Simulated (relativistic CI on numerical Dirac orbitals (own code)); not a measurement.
**Radial parameters of Lv⁶³⁺**

These numbers are calculated, not measured: Dirac-Coulomb-Breit CI, separate exchange-only KLI orbitals for each configuration, model QED, unscaled Slater integrals (own radial code, finite nucleus).

Slater integrals F^k, G^k are unscaled and averaged over j, outside the closed core [Ar] 3d10 4p6 4d10; ζ comes from projecting the Hamiltonian with its Breit term on Σ l·s of the shell.

- 4s²4f⁷: F^2(4f,4f) = 489770, F^4(4f,4f) = 321810, F^6(4f,4f) = 236210, ζ(4f) = 117660 cm⁻¹; <r>(4f) = 0.2181, <r^2>(4f) = 0.0539 (bohr units).
- 4s²4f⁶5s: F^2(4f,4f) = 491980, F^4(4f,4f) = 323350, F^6(4f,4f) = 237370, ζ(4f) = 118930, G^3(4f,5s) = 71616 cm⁻¹; <r>(4f) = 0.2173, <r^2>(4f) = 0.05347, <r>(5s) = 0.3709, <r^2>(5s) = 0.1542 (bohr units).
- 4s²4f⁵5s²: F^2(4f,4f) = 494300, F^4(4f,4f) = 324970, F^6(4f,4f) = 238580, ζ(4f) = 120200 cm⁻¹; <r>(4f) = 0.2164, <r^2>(4f) = 0.05302 (bohr units).

Averages of the first 6 configurations, taken without configuration mixing, which lowers the lowest level and can move excited configurations by several eV; other configurations of the list can lie among them:

| Configuration | Parity | States | Average energy above the lowest level (eV) |
| --- | --- | --- | --- |
| 4s²4f⁷ | odd | 3432 | 168.0 |
| 4s²4f⁶5s | even | 6006 | 825.4 |
| 4s²4f⁵5s² | odd | 2002 | 1502.3 |
| 4s4f⁸ | even | 6006 | 2511.4 |
| 4f⁹ | odd | 2002 | 4860.4 |
| 4f⁷5s² | odd | 3432 | 6201.6 |

The run behind this needed 0.92 s of wall time on one thread (processor not recorded).
